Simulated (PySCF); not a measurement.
# Computed structure and properties of RaF2

System: RaF2 (singlet); start: template (C2v). Method: PySCF 2.14.0, RKS PBE0, Ra CRENBL with ECP78, F def2-SVP; non-relativistic Hamiltonian with scalar-relativistic core potentials where named; density fitting; no spin-orbit coupling.

Input of the relaxation:

```python
mol = gto.M(atom='''
Ra     0.00000     0.00000    -0.14207
F      2.20580    -0.00000     0.84513
F     -2.20580     0.00000     0.84513''',
    basis={'Ra': 'CRENBL', 'F': 'def2-SVP'},
    ecp={'Ra': 'CRENBL'},
    charge=0, spin=0)
mf = dft.RKS(mol, xc='PBE0')
mf.grids.atom_grid = (50, 194)
mf = mf.density_fit()  # fitting sets: Ra AutoAux, F def2-universal-JKFIT
mf.conv_tol = 1e-08; mf.max_cycle = 55
mf.kernel(dm0)  # dm0: converged density of the start geometry
# quasi-Newton relaxation in Cartesian coordinates to a largest gradient under 0.00045 Eh/bohr, steps kept in the point group
```

Run from Python with OMP_NUM_THREADS=2; the lines above give its settings. Where DIIS fails, smearing, a level shift and second-order steps follow.
It took 8 s on 2 threads of Arm Neoverse V2, with other jobs on the host, from the converged density of the start.

Course of the relaxation:

| step | energy above end (eV) | largest force component within the symmetry (eV/Å) |
| --- | --- | --- |
| 0 | 0.1998 | 1.059 |
| 1 | 0.0998 | 0.590 |
| 2 | 0.0489 | 0.383 |
| 3 | 0.0334 | 0.302 |
| 4 | 0.0108 | 0.516 |
| 5 | 0.0030 | 0.073 |
| 6 | 0.0004 | 0.025 |
| 7 | 0.0000 | 0.021 |
| 8 | 0.0000 | 0.003 |

Relaxed geometry (C2v):

```xyz
3

Ra    0.0000    0.0000   -0.3837
F     1.8603    0.0000    0.9660
F    -1.8603    0.0000    0.9660
```

```csv
contact,Å
Ra1–F2 (F),2.298
Ra1–F3 (F),2.298
```

On the finer grid (75, 302):

| Item | Value |
| --- | --- |
| HOMO | -7.49 eV |
| LUMO | -1.64 eV |
| Dipole about the centre of mass | 7.77 D |
| Set of Mulliken populations of Ra1 outside the core potential | s 2.08, p 6.10, d 0.66 |
| D3(BJ) dispersion energy (not in the energies) | -0.022 eV |

```json
{"atom": "Ra1", "Mulliken (e)": "1.17", "Löwdin (e)": "1.00", "spin (e)": "0.00"}
{"atom": "F2", "Mulliken (e)": "-0.58", "Löwdin (e)": "-0.50", "spin (e)": "0.00"}
{"atom": "F3", "Mulliken (e)": "-0.58", "Löwdin (e)": "-0.50", "spin (e)": "0.00"}
```

On the grid (50, 194), as all that follows. Harmonic modes: a minimum; lowest 87 cm⁻¹ (negative: unstable), highest 461 cm⁻¹, zero-point energy 0.062 eV.

Taking off one F (charge -1, singlet; the rest: singlet) in vacuum, both parts rigid, costs 9.03 eV; the small basis without counterpoise inflates it. Most of it is the attraction of opposite charges; other ways to part are cheaper, and one spin state was tried for the rest.

Rigid scan of F along the line from its metal:

(distance to F2 (Å), energy (eV)): (2.00, 0.888), (2.10, 0.346), (2.20, 0.077), (2.30, 0.000), (2.40, 0.056), (2.50, 0.201), (2.70, 0.635), (3.00, 1.401), (3.40, 2.366), (3.90, 3.316)

One start shape was tried, so this needn't be the lowest isomer.
